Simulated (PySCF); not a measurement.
PySCF input (TPSSh/def2-TZVPD):

```python
from pyscf import gto, scf, dft

mol = gto.M(
    atom='''
    Al   -0.00000000   -0.00000000   -1.15422869
    Cl    0.00000000    0.00000000    0.88264547
    ''',
    basis='def2-tzvpd',
    charge=1,
    spin=1,
    symmetry='C2v',
    verbose=4,
)

mf = dft.UKS(mol, xc='tpssh').density_fit(auxbasis='def2-universal-jkfit')
mf.grids.level = 3
mf.conv_tol = 1e-9
mf.max_cycle = 100
mf.max_memory = 1500
mf.kernel()
if not mf.converged:
    mf = mf.newton()
    mf.kernel(mf.make_rdm1())
mf.analyze()
```

End of the output:

```
Extra cycle  E= -702.394438470976  delta_E= -2.96e-12  |g|= 1.52e-06  |ddm|= 4.52e-06
converged SCF energy = -702.394438470976  <S^2> = 0.75209255  2S+1 = 2.0020915
**** SCF Summaries ****
Total Energy =                        -702.394438470975729
Nuclear Repulsion Energy =              57.415507501612183
One-electron Energy =                -1079.058201646597126
Two-electron Energy =                  319.248255674009158
Two-electron Coulomb Energy =          365.942551025359023
DFT Exchange-Correlation Energy =      -46.694295351349872
HOMO-LUMO gap [eV] =                     2.225943886511792
Wave-function symmetry = A1
alpha occupancy for each irrep:     A1   A2   B1   B2
                                     9    0    3    3
beta  occupancy for each irrep:     A1   A2   B1   B2
                                     8    0    3    3
**** MO energy ****
alpha MO #1 (A1 #1), energy= -101.614507780357 occ= 1
alpha MO #2 (A1 #2), energy= -56.2623129874428 occ= 1
alpha MO #3 (A1 #3), energy= -9.61585931417128 occ= 1
alpha MO #4 (A1 #4), energy= -7.36259722298253 occ= 1
alpha MO #5 (B1 #1), energy= -7.35566874731802 occ= 1
alpha MO #6 (B2 #1), energy= -7.35566874731802 occ= 1
alpha MO #7 (A1 #5), energy= -4.42801723720661 occ= 1
alpha MO #8 (B1 #2), energy= -2.9720534108428 occ= 1
alpha MO #9 (B2 #2), energy= -2.97205341084279 occ= 1
alpha MO #10 (A1 #6), energy= -2.96825498755656 occ= 1
alpha MO #11 (A1 #7), energy= -1.03675415964282 occ= 1
alpha MO #12 (A1 #8), energy= -0.654177569928194 occ= 1
alpha MO #13 (B1 #3), energy= -0.555900242522997 occ= 1
alpha MO #14 (B2 #3), energy= -0.555900242522998 occ= 1
alpha MO #15 (A1 #9), energy= -0.521897757510679 occ= 1
alpha MO #16 (B1 #4), energy= -0.320857495444649 occ= 0
alpha MO #17 (B2 #4), energy= -0.320857495444645 occ= 0
alpha MO #18 (A1 #10), energy= -0.216648197313198 occ= 0
alpha MO #19 (A1 #11), energy= -0.1393808929808 occ= 0
alpha MO #20 (A2 #1), energy= -0.119283180214835 occ= 0
alpha MO #21 (A1 #12), energy= -0.119283066091369 occ= 0
alpha MO #22 (B1 #5), energy= -0.0978778961748628 occ= 0
alpha MO #23 (B2 #5), energy= -0.097877896174861 occ= 0
alpha MO #24 (A1 #13), energy= -0.0817234610473483 occ= 0
alpha MO #25 (B1 #6), energy= -0.0769209225250052 occ= 0
alpha MO #26 (B2 #6), energy= -0.0769209225250087 occ= 0
alpha MO #27 (A1 #14), energy= -0.0585691742984596 occ= 0
alpha MO #28 (A1 #15), energy= -0.0215807261579641 occ= 0
alpha MO #29 (B1 #7), energy= -0.0113256700471389 occ= 0
alpha MO #30 (B2 #7), energy= -0.0113256700471442 occ= 0
alpha MO #31 (A2 #2), energy= 0.0149716687335604 occ= 0
alpha MO #32 (A1 #16), energy= 0.0149720191274729 occ= 0
alpha MO #33 (A1 #17), energy= 0.0391428159761335 occ= 0
alpha MO #34 (A2 #3), energy= 0.0391429166536261 occ= 0
alpha MO #35 (A1 #18), energy= 0.056759325498496 occ= 0
alpha MO #36 (B1 #8), energy= 0.0618852982543565 occ= 0
alpha MO #37 (B2 #8), energy= 0.0618852982543316 occ= 0
alpha MO #38 (A1 #19), energy= 0.065915438748551 occ= 0
alpha MO #39 (B1 #9), energy= 0.152353604112596 occ= 0
alpha MO #40 (B2 #9), energy= 0.152353604112593 occ= 0
alpha MO #41 (A1 #20), energy= 0.157849837935167 occ= 0
alpha MO #42 (A1 #21), energy= 0.229923183396714 occ= 0
alpha MO #43 (B1 #10), energy= 0.329850993747627 occ= 0
alpha MO #44 (B2 #10), energy= 0.329850993747616 occ= 0
alpha MO #45 (A1 #22), energy= 0.337997899618834 occ= 0
alpha MO #46 (A2 #4), energy= 0.377490393528898 occ= 0
alpha MO #47 (A1 #23), energy= 0.37749305248802 occ= 0
alpha MO #48 (B1 #11), energy= 0.378335747676701 occ= 0
alpha MO #49 (B2 #11), energy= 0.378335747676703 occ= 0
alpha MO #50 (B1 #12), energy= 0.475760274839317 occ= 0
alpha MO #51 (B2 #12), energy= 0.47576027483932 occ= 0
alpha MO #52 (A2 #5), energy= 0.521152810749802 occ= 0
alpha MO #53 (A1 #24), energy= 0.52115464484089 occ= 0
alpha MO #54 (A1 #25), energy= 0.529290295511628 occ= 0
alpha MO #55 (A2 #6), energy= 0.536888572258016 occ= 0
alpha MO #56 (A1 #26), energy= 0.53689033918358 occ= 0
alpha MO #57 (B1 #13), energy= 0.557785336605829 occ= 0
alpha MO #58 (B2 #13), energy= 0.557785336605807 occ= 0
alpha MO #59 (A1 #27), energy= 0.622617712192969 occ= 0
alpha MO #60 (B1 #14), energy= 0.756605498869414 occ= 0
alpha MO #61 (B2 #14), energy= 0.756605498869405 occ= 0
alpha MO #62 (A1 #28), energy= 0.849445862136555 occ= 0
alpha MO #63 (A1 #29), energy= 0.921457496198745 occ= 0
alpha MO #64 (B1 #15), energy= 1.60444077219597 occ= 0
alpha MO #65 (B2 #15), energy= 1.60444077219597 occ= 0
alpha MO #66 (A1 #30), energy= 1.69205858655563 occ= 0
alpha MO #67 (A2 #7), energy= 1.69207647221371 occ= 0
alpha MO #68 (B1 #16), energy= 1.73920636622119 occ= 0
alpha MO #69 (B2 #16), energy= 1.7392063662212 occ= 0
alpha MO #70 (A1 #31), energy= 1.75816218213941 occ= 0
alpha MO #71 (B1 #17), energy= 1.86017131906449 occ= 0
alpha MO #72 (B2 #17), energy= 1.86017131906449 occ= 0
alpha MO #73 (A1 #32), energy= 1.88544634998991 occ= 0
alpha MO #74 (A2 #8), energy= 1.9138863292187 occ= 0
alpha MO #75 (A1 #33), energy= 1.91389294218997 occ= 0
alpha MO #76 (B1 #18), energy= 2.10626378624471 occ= 0
alpha MO #77 (B2 #18), energy= 2.1062637862447 occ= 0
alpha MO #78 (B1 #19), energy= 2.16971591492416 occ= 0
alpha MO #79 (B2 #19), energy= 2.16971591492416 occ= 0
alpha MO #80 (A1 #34), energy= 2.21758105322161 occ= 0
alpha MO #81 (A1 #35), energy= 2.61688532827706 occ= 0
alpha MO #82 (A1 #36), energy= 6.73992971560075 occ= 0
alpha MO #83 (B1 #20), energy= 8.85258919274579 occ= 0
alpha MO #84 (B2 #20), energy= 8.85258919274573 occ= 0
alpha MO #85 (A1 #37), energy= 9.09843803270923 occ= 0
alpha MO #86 (B1 #21), energy= 10.5283860592579 occ= 0
alpha MO #87 (B2 #21), energy= 10.5283860592578 occ= 0
alpha MO #88 (A1 #38), energy= 10.8615239755528 occ= 0
alpha MO #89 (A1 #39), energy= 24.6389666473828 occ= 0
beta  MO #1 (A1 #1), energy= -101.613089841306 occ= 1
beta  MO #2 (A1 #2), energy= -56.2586720875473 occ= 1
beta  MO #3 (A1 #3), energy= -9.61470587892513 occ= 1
beta  MO #4 (A1 #4), energy= -7.35822072004923 occ= 1
beta  MO #5 (B1 #1), energy= -7.35511885845076 occ= 1
beta  MO #6 (B2 #1), energy= -7.35511885845076 occ= 1
beta  MO #7 (A1 #5), energy= -4.42214228302346 occ= 1
beta  MO #8 (B1 #2), energy= -2.96752995441393 occ= 1
beta  MO #9 (B2 #2), energy= -2.96752995441392 occ= 1
beta  MO #10 (A1 #6), energy= -2.96092705676818 occ= 1
beta  MO #11 (A1 #7), energy= -1.02769462911465 occ= 1
beta  MO #12 (A1 #8), energy= -0.632642964673249 occ= 1
beta  MO #13 (B1 #3), energy= -0.553850045295578 occ= 1
[...]
```
